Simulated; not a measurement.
These are the eigenvalues of the occupied orbitals of an atom or ion with whole-number occupations (Ry). All-electron calculation, Dirac Kohn-Sham, PBEsol, spin-unpolarised, spherical densities, finite nucleus; Fermi nuclear charge, rms radius of each element as measured or else 0.836 A^(1/3) + 0.57 fm. Program: a radial shooting solver on a logarithmic mesh with Libxc functionals.

orbital  eigenvalue
1s1/2     -11835.05
2s1/2     -2331.700
2p1/2     -2264.255
2p3/2     -1708.050
3s1/2     -612.4509
3p1/2     -580.2849
3p3/2     -447.8148
3d3/2     -397.3024
3d5/2     -372.9121
4s1/2     -167.7320
4p1/2     -152.4033
4p3/2     -115.6592
4d3/2     -91.60029
4d5/2     -85.28799
4f5/2     -53.59225
4f7/2     -51.78938
5s1/2     -40.06269
5p1/2     -33.49667
5p3/2     -23.54214
5d3/2     -13.95319
5d5/2     -12.50280
6s1/2      -5.96692
6p1/2      -3.88504
6p3/2      -2.23478
5f5/2      -1.68459
5f7/2      -1.43999
7s1/2      -0.42572
6d3/2      -0.19581

Which element is it, and in what charge state? The configuration may be excited. Open shells, if any, fill j = l - 1/2 first.

Answer. Z = 105, dubnium, charge 0: Db in [Rn] 5f14 6d4 7s1. The list shows which subshells hold electrons but not how many an open one holds; the 1s level, -5917.5 hartree, gives Z - s = 108.8 by -(Z - s)^2/2, which with screening and relativity narrows Z to a few neighbours, and the depths of the outer levels then fix element, charge and occupations together.

Run time: the run behind this needed 0.23 s (wall time) on one thread (processor not recorded).
